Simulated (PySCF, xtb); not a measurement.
B2(mu-H)2(H)4 (B2H6), SMILES B.B (of the two monomers; the molecule is their bridged dimer), neutral, multiplicity 1.

GFN2-xTB (xtb) at its own geometry gives an orbital gap of 5.61 eV and a dipole moment of 0.00 D.

Geometry optimised at PBE0-D3(BJ)/def2-TZVP. The isomer is the one that the SMILES or the coordinates give; other isomers of the formula were not compared.

Question: What does B3LYP/def2-TZVPD run with PySCF give? (The exact figures need the calculation; the answer reports its results.)

Answer: gap 7.91 eV (levels -9.05 and -1.14 eV), dipole 0.00 D.
